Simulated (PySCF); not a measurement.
Substituent effects on chemical shifts

Parent skeleton `[CH3:1][SiH2:2][SiH2:3][F:4]`; one hydrogen on atom 3 is replaced by X. Hydrogens on one atom are averaged.

Calculated, not measured (PySCF 2.14.0 with density-fitted response routines): geometry: GFN2-xTB, NMR shieldings at PBE0/pcSseg-1/GIAO. Non-relativistic, one averaged value for each set of equivalent atoms, single conformer, isolated molecule.

References, each an isolated molecule treated in the same way: TMS for ¹³C (186.93 ppm) and ²⁹Si (349.16 ppm) and ¹H (31.72 ppm); ¹⁹F (170.95 ppm) against CFCl3.

Parent (X = H): C1 -12.0, Si2 -82.2, Si3 10.8, F4 -262.7, H(C1) 0.04, H(Si2) 4.09, H(Si3) 5.68 ppm. Effects are Δδ = δ(X) − δ(H), positive for deshielding.

Question: Give Δδ (ppm) for X = SH, CF=CF2, OC2H5, 2-pyridyl, SSiH3, 2-furyl, 4-pyridyl, C2H5, CHO.

Answer: 
| X | SMILES | C1 | Si2 | Si3 | F4 | H(C1) | H(Si2) | H(Si3) |
| --- | --- | --- | --- | --- | --- | --- | --- | --- |
| SH | C[SiH2][Si@H](F)S | +1.8 | +6.9 | +28.7 | +63.7 | +0.21 | -0.14 | +0.51 |
| CF=CF2 | C[SiH2][Si@H](F)C(F)=C(F)F | +0.5 | +1.8 | -0.1 | +39.7 | +0.17 | +0.07 | +0.28 |
| OC2H5 | CCO[Si@H](F)[SiH2]C | +1.0 | -1.1 | -15.5 | +90.5 | +0.20 | -0.36 | -0.04 |
| 2-pyridyl | C[SiH2][Si@H](F)c1ccccn1 | +2.0 | +1.1 | -6.4 | +31.3 | +0.47 | -0.04 | +0.33 |
| SSiH3 | C[SiH2][Si@@H](F)S[SiH3] | +0.6 | +7.8 | +24.4 | +71.3 | +0.14 | +0.05 | +0.48 |
| 2-furyl | C[SiH2][Si@H](F)c1ccco1 | +1.2 | -1.2 | -0.3 | +32.4 | +0.27 | +0.00 | +0.42 |
| 4-pyridyl | C[SiH2][Si@H](F)c1ccncc1 | +1.1 | -0.1 | +3.6 | +25.8 | -0.09 | -0.02 | +0.47 |
| C2H5 | CC[Si@H](F)[SiH2]C | +0.5 | -3.7 | +22.3 | +30.4 | +0.27 | -0.22 | -0.05 |
| CHO | C[SiH2][Si@@H](F)C=O | -0.4 | +0.3 | -18.3 | +20.6 | +0.11 | -0.06 | -0.34 |

Question: Which position responds most, and to which substituents?

Answer: F4: from +20.6 ppm with CHO to +90.5 ppm with OC2H5.

Unscaled 19F shifts against computed CFCl3 carry errors that often reach 10 to 50 ppm.

Time and hardware: 10 timed runs behind this (PBE0/pcSseg-1 NMR shielding; inputs of 11 to 20 atoms) took 10 s to 1.9 min of wall time each (median 45 s), on one thread of Arm Neoverse N1 or Arm Neoverse V2. The hosts were shared with other jobs.
